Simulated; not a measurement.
Ar4+, configuration [Ne] 3s2 3p2. Method: non-relativistic Kohn-Sham, PBEsol, spin-polarised, spherical densities, point nucleus; open shells are filled with parallel spins first; computed with a radial shooting solver on a logarithmic mesh with Libxc functionals.

Normalised radial functions P(r) = r R(r), r in bohr:

| r | 2p up | 3s up | 3p down |
|---|---|---|---|
| 0.004521 | 0.0036 | 0.0658 | 0.0013 |
| 0.005097 | 0.0046 | 0.0735 | 0.0017 |
| 0.005701 | 0.0057 | 0.0812 | 0.0021 |
| 0.006428 | 0.0072 | 0.0904 | 0.0026 |
| 0.007247 | 0.0091 | 0.1004 | 0.0033 |
| 0.008171 | 0.0114 | 0.1112 | 0.0042 |
| 0.009213 | 0.0144 | 0.1230 | 0.0053 |
| 0.01039 | 0.0181 | 0.1357 | 0.0067 |
| 0.01171 | 0.0228 | 0.1492 | 0.0084 |
| 0.01321 | 0.0286 | 0.1635 | 0.0105 |
| 0.01489 | 0.0358 | 0.1785 | 0.0131 |
| 0.01679 | 0.0447 | 0.1940 | 0.0164 |
| 0.01878 | 0.0550 | 0.2087 | 0.0202 |
| 0.02117 | 0.0684 | 0.2244 | 0.0251 |
| 0.02387 | 0.0849 | 0.2397 | 0.0312 |
| 0.02691 | 0.1051 | 0.2541 | 0.0386 |
| 0.03035 | 0.1297 | 0.2668 | 0.0476 |
| 0.03421 | 0.1595 | 0.2770 | 0.0584 |
| 0.03858 | 0.1952 | 0.2839 | 0.0715 |
| 0.04349 | 0.2379 | 0.2864 | 0.0871 |
| 0.04904 | 0.2884 | 0.2831 | 0.1054 |
| 0.05529 | 0.3476 | 0.2730 | 0.1269 |
| 0.06234 | 0.4164 | 0.2545 | 0.1518 |
| 0.06973 | 0.4897 | 0.2287 | 0.1781 |
| 0.07862 | 0.5782 | 0.1909 | 0.2097 |
| 0.08864 | 0.6768 | 0.1418 | 0.2446 |
| 0.09995 | 0.7846 | 0.0811 | 0.2822 |
| 0.1127 | 0.9001 | 0.0095 | 0.3216 |
| 0.1271 | 1.0206 | -0.0716 | 0.3615 |
| 0.1433 | 1.1423 | -0.1596 | 0.3999 |
| 0.1615 | 1.2605 | -0.2504 | 0.4345 |
| 0.1821 | 1.3694 | -0.3387 | 0.4620 |
| 0.2053 | 1.4621 | -0.4178 | 0.4790 |
| 0.2297 | 1.5279 | -0.4765 | 0.4817 |
| 0.259 | 1.5696 | -0.5156 | 0.4668 |
| 0.292 | 1.5761 | -0.5223 | 0.4297 |
| 0.3292 | 1.5435 | -0.4900 | 0.3674 |
| 0.3712 | 1.4707 | -0.4146 | 0.2782 |
| 0.4185 | 1.3598 | -0.2952 | 0.1622 |
| 0.4718 | 1.2162 | -0.1352 | 0.0219 |
| 0.532 | 1.0489 | 0.0570 | -0.1377 |
| 0.5998 | 0.8689 | 0.2686 | -0.3085 |
| 0.6763 | 0.6886 | 0.4829 | -0.4800 |
| 0.7625 | 0.5200 | 0.6812 | -0.6402 |
| 0.8529 | 0.3815 | 0.8354 | -0.7685 |
| 0.9616 | 0.2585 | 0.9511 | -0.8716 |
| 1.084 | 0.1639 | 1.0032 | -0.9295 |
| 1.222 | 0.0964 | 0.9874 | -0.9360 |
| 1.378 | 0.0521 | 0.9085 | -0.8909 |
| 1.554 | 0.0256 | 0.7806 | -0.8004 |
| 1.752 | 0.0113 | 0.6244 | -0.6775 |
| 1.976 | 0.0044 | 0.4628 | -0.5384 |
| 2.228 | 0.0015 | 0.3165 | -0.4001 |
| 2.511 | 0.0004 | 0.1985 | -0.2762 |
| 2.809 | 0.0001 | 0.1180 | -0.1814 |
| 3.167 | 0.0000 | 0.0610 | -0.1057 |
| 3.571 | 0.0000 | 0.0280 | -0.0556 |
| 4.026 | 0.0000 | 0.0113 | -0.0260 |
| 4.54 | 0.0000 | 0.0039 | -0.0108 |
| 5.119 | 0.0000 | 0.0011 | -0.0039 |

2p up: eigenvalue -297.97 eV, 0 radial nodes, <r> = 0.376 bohr, 90 % of the charge inside 0.622 bohr. 3s up: eigenvalue -82.641 eV, 2 radial nodes at r = 0.114, 0.514 bohr, <r> = 1.26 bohr, 90 % of the charge inside 1.85 bohr. 3p down (empty): eigenvalue -63.301 eV, 1 radial node at r = 0.480 bohr, <r> = 1.34 bohr, 90 % of the charge inside 2.03 bohr.

Time and hardware: the run behind this took 0.17 s of wall time on one thread (processor not recorded).
